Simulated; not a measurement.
All-electron atom: Cm46+ in [Kr] 4d10 4f4 (the NIST ground configuration). Method: non-relativistic Kohn-Sham, LDA (Slater exchange, Perdew-Wang correlation), spin-unpolarised, spherical densities, point nucleus; relativity is left out, which matters for an element this heavy; computed with a radial shooting solver on a logarithmic mesh with Libxc functionals.

Unscreened Slater integrals over Kohn-Sham orbitals (hartree).

F0(4f,4f): 3.1936
F2(4f,4f): 1.7180
F4(4f,4f): 1.1281
F6(4f,4f): 0.82771
F0(4f,4d): 2.9985
F2(4f,4d): 1.4891
F4(4f,4d): 0.96372
G1(4f,4d): 1.4733
G3(4f,4d): 1.0321
G5(4f,4d): 0.76313
F0(4f,4p): 2.9311
F2(4f,4p): 1.4502
G2(4f,4p): 1.0640
G4(4f,4p): 0.79891
F0(4f,4s): 2.9098
G3(4f,4s): 0.88214
F0(4d,4d): 2.8874
F2(4d,4d): 1.4768
F4(4d,4d): 1.0060
F0(4d,4p): 2.8280
F2(4d,4p): 1.4493
G1(4d,4p): 1.7551
G3(4d,4p): 1.1363
F0(4d,4s): 2.8078
G2(4d,4s): 1.3334
F0(4p,4p): 2.7821
F2(4p,4p): 1.4557
F0(4p,4s): 2.7635
G1(4p,4s): 1.8608
F0(4s,4s): 2.7473

Derived for the open shells (J is the average intra-shell exchange parameter used in DFT+U). 4f: F4/F2 = 0.657, F6/F2 = 0.482, J = (286 F2 + 195 F4 + 250 F6)/6435 = 0.1427 hartree.

The run behind this took 0.08 s (wall time) on one thread (processor not recorded).
